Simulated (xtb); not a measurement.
xtb input (GFN2-xTB):

```bash
xtb mol.xyz --gfn 2 --sp --chrg -1 --uhf 1
```
mol.xyz:
```
3

Y      1.03994636    -0.42123714     0.06527314
O      1.92767356    -0.18019520    -1.53650532
Br    -1.59940847     0.51056600     0.27846830
```

End of the output:

```
         :::::::::::::::::::::::::::::::::::::::::::::::::::::
         ::                     SUMMARY                     ::
         :::::::::::::::::::::::::::::::::::::::::::::::::::::
         :: total energy              -9.611821581620 Eh    ::
         :: gradient norm              0.015025588003 Eh/a0 ::
         :: HOMO-LUMO gap              0.390290723671 eV    ::
         ::.................................................::
         :: SCC energy                -9.621748261287 Eh    ::
         :: -> isotropic ES            0.190599773413 Eh    ::
         :: -> anisotropic ES          0.001414261716 Eh    ::
         :: -> anisotropic XC         -0.013540213403 Eh    ::
         :: -> dispersion             -0.002303972273 Eh    ::
         :: repulsion energy           0.009926679668 Eh    ::
         :: add. restraining           0.000000000000 Eh    ::
         :: total charge              -1.000000000030 e     ::
         :::::::::::::::::::::::::::::::::::::::::::::::::::::

           -------------------------------------------------
          |                Property Printout                |
           -------------------------------------------------

    * Orbital Energies and Occupations

         #    Occupation            Energy/Eh            Energy/eV
      -------------------------------------------------------------
         1        2.0000           -0.6494661             -17.6729
         2        2.0000           -0.4361168             -11.8673
         3        2.0000           -0.2778146              -7.5597
         4        2.0000           -0.2248505              -6.1185
         5        2.0000           -0.2224206              -6.0524
         6        2.0000           -0.1913865              -5.2079
         7        2.0000           -0.1684312              -4.5832
         8        2.0000           -0.1627452              -4.4285
         9        0.9993           -0.1061330              -2.8880 (HOMO)
        10        0.0004           -0.0917901              -2.4977 (LUMO)
        11        0.0002           -0.0912675              -2.4835
        12        0.0000           -0.0850311              -2.3138
        13                         -0.0814259              -2.2157
        14                         -0.0153098              -0.4166
        15                          0.2047105               5.5705
        16                          0.2569958               6.9932
        17                          0.2579143               7.0182
        18                          0.2604561               7.0874
        19                          0.2649125               7.2086
        20                          0.2781776               7.5696
       ...                                ...                  ...
        22                          0.9059709              24.6527
      -------------------------------------------------------------
                  HL-Gap            0.0143429 Eh            0.3903 eV
             Fermi-level           -0.1168069 Eh           -3.1785 eV

     #   Z          covCN         q      C6AA      α(0)
     1  39 Y        1.421     0.230  1109.248   118.911
     2   8 O        0.690    -0.701    28.840     7.195
     3  35 Br       0.732    -0.529   199.445    22.767

 Mol. C6AA /au·bohr⁶  :       2583.871183
 Mol. C8AA /au·bohr⁸  :     336998.458482
 Mol. α(0) /au        :        148.873180

Wiberg/Mayer (AO) data.
largest (>0.10) Wiberg bond orders for each atom
Note: The following floating-point exceptions are signalling: IEEE_UNDERFLOW_FLAG IEEE_DENORMAL
normal termination of xtb

 ---------------------------------------------------------------------------
     #   Z sym  total        # sym  WBO       # sym  WBO       # sym  WBO
 ---------------------------------------------------------------------------
     1  39 Y    2.366 --     2 O    1.661     3 Br   0.705
     2   8 O    1.818 --     1 Y    1.661     3 Br   0.157
     3  35 Br   0.862 --     1 Y    0.705     2 O    0.157
 ---------------------------------------------------------------------------

Topologies differ in total number of bonds
Writing topology from bond orders to xtbtopo.mol

molecular dipole:
                 x           y           z       tot (Debye)
 q only:       -0.504      -0.454       1.785
   full:        0.144      -0.801       2.059       5.627
molecular quadrupole (traceless):
                xx          xy          yy          xz          yz          zz
 q only:      -10.004       3.078       9.220      12.466      -1.476       0.784
  q+dip:      -16.353       5.528      12.921      16.872      -2.586       3.433
   full:      -17.679       6.316      14.304      17.967      -2.341       3.375

           -------------------------------------------------
          | TOTAL ENERGY               -9.611821581620 Eh   |
          | GRADIENT NORM               0.015025588003 Eh/α |
          | HOMO-LUMO GAP               0.390290723671 eV   |
           -------------------------------------------------

------------------------------------------------------------------------
------------------------------------------------------------------------
 total:
 SCF:
```
